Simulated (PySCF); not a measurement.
**Bonding in `C[Si]1(C(F)=C(F)F)C[SiH2]C1`**

C5H9F3Si2.
Atom-mapped SMILES: `[CH3:1][Si:2]1([C:3]([F:4])=[C:5]([F:6])[F:7])[CH2:8][SiH2:9][CH2:10]1` (hydrogens: H11, H12, H13 on C1; H14, H15 on C8; H16, H17 on Si9; H18, H19 on C10)

Geometry (GFN2-xTB, Å), atoms numbered from 1 in this order:
```
atom  x, y, z in Å
C1     0.341   -2.228    0.944
Si2    0.146   -0.498    0.196
C3     1.888    0.026   -0.388
F4     2.908   -0.837   -0.192
C5     2.154    1.183   -0.967
F6     1.205    2.090   -1.196
F7     3.325    1.635   -1.405
C8    -1.182   -0.220   -1.157
Si9   -2.038    1.157   -0.120
C10   -0.703    0.869    1.236
H11    0.715   -2.935    0.209
H12   -0.611   -2.598    1.309
H13    1.039   -2.222    1.776
H14   -1.806   -1.086   -1.358
H15   -0.802    0.118   -2.117
H16   -2.015    2.483   -0.729
H17   -3.391    0.801    0.314
H18   -1.094    0.531    2.191
H19   -0.088    1.740    1.444
```

Bond orders from the PBE0/pcSseg-1 density (PySCF). One conformer (not necessarily the lowest) at the GFN2-xTB geometry, without solvent, vibrations or thermal averaging.

Where do the orders between heavy atoms depart from those drawn in the SMILES?

The largest departure is 0.258, at C3–C5 (drawn double, 1.742). Drawn single, order below 0.88: Si2–C3 (0.797).

Set the Mayer orders of the bonds beside their lengths.

```tsv
bond	drawn as	length (Å)	Mayer order
C1–Si2	single	1.894	1.001
Si2–C3	single	1.910	0.797
C3–F4	single	1.350	0.898
C3–C5	double	1.321	1.742
C5–F6	single	1.332	0.980
C5–F7	single	1.330	1.033
Si2–C8	single	1.917	0.903
C8–Si9	single	1.925	0.911
Si9–C10	single	1.925	0.911
C10–Si2	single	1.917	0.903
C1–H11	single	1.086	0.947
C1–H12	single	1.085	0.951
C1–H13	single	1.086	0.947
C8–H14	single	1.086	0.940
C8–H15	single	1.086	0.937
Si9–H16	single	1.459	0.949
Si9–H17	single	1.465	0.944
C10–H18	single	1.086	0.940
C10–H19	single	1.086	0.937
```

Bonds between the same two heavy elements. C–Si: lowest Si2–C3 (0.797, 1.910 Å), highest C1–Si2 (1.001, 1.894 Å); in 4 of the 15 pairs the longer bond (by over 0.003 Å) has the higher order (by 0.02 or more). C–F: lowest C3–F4 (0.898, 1.350 Å), highest C5–F7 (1.033, 1.330 Å).

Sum the orders of all bonds at each heavy atom with more than one neighbour and set the sums beside the valence in the SMILES.

C1 3.846 (drawn 4), Si2 3.604 (drawn 4), C3 3.437 (drawn 4), C5 3.755 (drawn 4), C8 3.691 (drawn 4), Si9 3.715 (drawn 4), C10 3.691 (drawn 4). Orders between atoms that aren't bonded are not in these sums.

For a closed shell the Mayer order of atoms A and B is Σ (PS)μν (PS)νμ over the basis functions μ on A and ν on B, with P the density and S the overlap matrix.

Time and hardware: the PBE0/pcSseg-1 NMR shielding run behind this (19 atoms in its input) took 2.5 min of wall time on one thread of Intel Xeon at 2.5 GHz, with a peak memory of 1.1 GiB. The host was shared with other jobs, which can slow a run.
